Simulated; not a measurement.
`CC([SiH3])BF`, relaxed with RKS PBE0-D4/def2-TZVP in the Gaussian-basis code of the program from a PBE-D4/def2-SVP geometry. The force threshold is 0.005 eV/Å; the program also tests the step.

Charge 0, multiplicity 1.

Start:

```xyz
13

C     1.015   -1.069    0.462
C     0.365    0.308    0.221
Si   -0.598    0.306   -1.439
B    -0.671    0.753    1.295
F    -0.915    2.055    1.500
H     0.248   -1.857    0.609
H     1.657   -1.387   -0.385
H     1.650   -1.062    1.371
H     1.123    1.111    0.077
H     0.340   -0.120   -2.538
H    -1.738   -0.676   -1.382
H    -1.144    1.672   -1.750
H    -1.331   -0.034    1.959
```

```csv
step,energy (eV),largest force (eV/Å),largest move (Å)
1,-13469.7090,0.476,0.000
2,-13469.7486,0.162,0.032
3 (rejected),-13469.7467,0.331,0.038
4,-13469.7533,0.036,0.016
5,-13469.7534,0.022,0.004
6,-13469.7535,0.011,0.006
7,-13469.7535,0.007,0.006
8,-13469.7535,0.004,0.007
9,-13469.7536,0.005,0.007
10,-13469.7536,0.004,0.006
```

End:

```xyz
13

C     0.989   -1.060    0.451
C     0.348    0.313    0.217
Si   -0.582    0.297   -1.434
B    -0.660    0.753    1.303
F    -0.900    2.044    1.509
H     0.227   -1.828    0.605
H     1.607   -1.374   -0.394
H     1.627   -1.054    1.338
H     1.105    1.097    0.079
H     0.369   -0.101   -2.505
H    -1.687   -0.699   -1.392
H    -1.150    1.634   -1.747
H    -1.292   -0.022    1.970
```

Hardware: 4 threads of a server CPU on a shared host. Wall time 30 s, peak host memory 0.53 GiB.

Hardware used for the timed runs behind this: 4 threads of Intel Xeon 6975P-C. The machines were shared, and the program was a development build.
